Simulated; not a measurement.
Results of a calculation; reference values are marked as such.
Species: N4+. Configuration: 1s1.5 2s1 2p0.5 (fractional occupations, a model configuration). Level of theory: scalar-relativistic Kohn-Sham, exchange-only PBE, spin-polarised, spherical densities, point nucleus; open shells are filled with parallel spins first (a radial shooting solver on a logarithmic mesh with Libxc functionals).

Local quantities along the radius. ELF = 1/(1 + alpha^2) is the electron localisation function; alpha = (tau - tau_W)/tau_unif compares the Pauli kinetic energy density with that of the uniform gas (summed over spins); 4 pi r^2 rho is in e/bohr; s = |grad rho|/(2 (3 pi^2)^(1/3) rho^(4/3)) is the reduced gradient; r v_xc is r times the local exchange-correlation potential of spin up (hartree bohr). tau is taken from the large components.

| r (bohr) | ELF | alpha | 4 pi r^2 rho | s | r v_xc |
|---|---|---|---|---|---|
| 0.009666 | 1.000 | 0.001519 | 0.1697 | 0.4420 | -0.09260 |
| 0.01171 | 1.000 | 0.001578 | 0.2420 | 0.4448 | -0.1038 |
| 0.01431 | 1.000 | 0.001657 | 0.3479 | 0.4490 | -0.1176 |
| 0.01733 | 1.000 | 0.001757 | 0.4891 | 0.4544 | -0.1334 |
| 0.021 | 1.000 | 0.001888 | 0.6816 | 0.4614 | -0.1518 |
| 0.02565 | 1.000 | 0.002070 | 0.9520 | 0.4707 | -0.1743 |
| 0.03108 | 1.000 | 0.002309 | 1.294 | 0.4822 | -0.1992 |
| 0.03796 | 1.000 | 0.002658 | 1.752 | 0.4972 | -0.2289 |
| 0.046 | 1.000 | 0.003139 | 2.296 | 0.5155 | -0.2609 |
| 0.05618 | 1.000 | 0.003890 | 2.968 | 0.5399 | -0.2976 |
| 0.06808 | 1.000 | 0.005015 | 3.686 | 0.5697 | -0.3355 |
| 0.08315 | 1.000 | 0.006953 | 4.451 | 0.6100 | -0.3763 |
| 0.1007 | 1.000 | 0.01023 | 5.107 | 0.6606 | -0.4149 |
| 0.1221 | 1.000 | 0.01643 | 5.568 | 0.7272 | -0.4500 |
| 0.1491 | 0.999 | 0.03002 | 5.703 | 0.8206 | -0.4789 |
| 0.1807 | 0.996 | 0.06055 | 5.411 | 0.9426 | -0.4949 |
| 0.2207 | 0.979 | 0.1452 | 4.669 | 1.115 | -0.4954 |
| 0.2674 | 0.871 | 0.3845 | 3.669 | 1.328 | -0.4821 |
| 0.3266 | 0.438 | 1.134 | 2.594 | 1.550 | -0.4680 |
| 0.3957 | 0.125 | 2.648 | 1.810 | 1.556 | -0.4587 |
| 0.4833 | 0.092 | 3.140 | 1.429 | 1.076 | -0.4088 |
| 0.5856 | 0.274 | 1.628 | 1.445 | 0.5970 | -0.4982 |
| 0.7096 | 0.691 | 0.6692 | 1.606 | 0.5633 | -0.6076 |
| 0.8667 | 0.889 | 0.3535 | 1.625 | 0.8041 | -0.6477 |
| 1.05 | 0.927 | 0.2805 | 1.356 | 1.179 | -0.6218 |
| 1.283 | 0.916 | 0.3030 | 0.8721 | 1.779 | -0.5423 |
| 1.554 | 0.849 | 0.4212 | 0.4318 | 2.765 | -0.4716 |
| 1.898 | 0.624 | 0.7757 | 0.1481 | 4.771 | -0.4446 |
| 2.3 | 0.223 | 1.868 | 0.03591 | 9.074 | -0.3706 |
| 2.809 | 0.022 | 6.693 | 0.005002 | 20.67 | -0.2264 |
| 3.404 | 0.001 | 34.22 | 0.0004280 | 54.43 | -0.1087 |

On this mesh the ELF has minima near r = 0.44 bohr, which separate the shells, and maxima near 1.1 (0.93).

The run behind this took 0.08 s (wall time) on one thread of Arm Neoverse N1. The host was shared with other jobs.
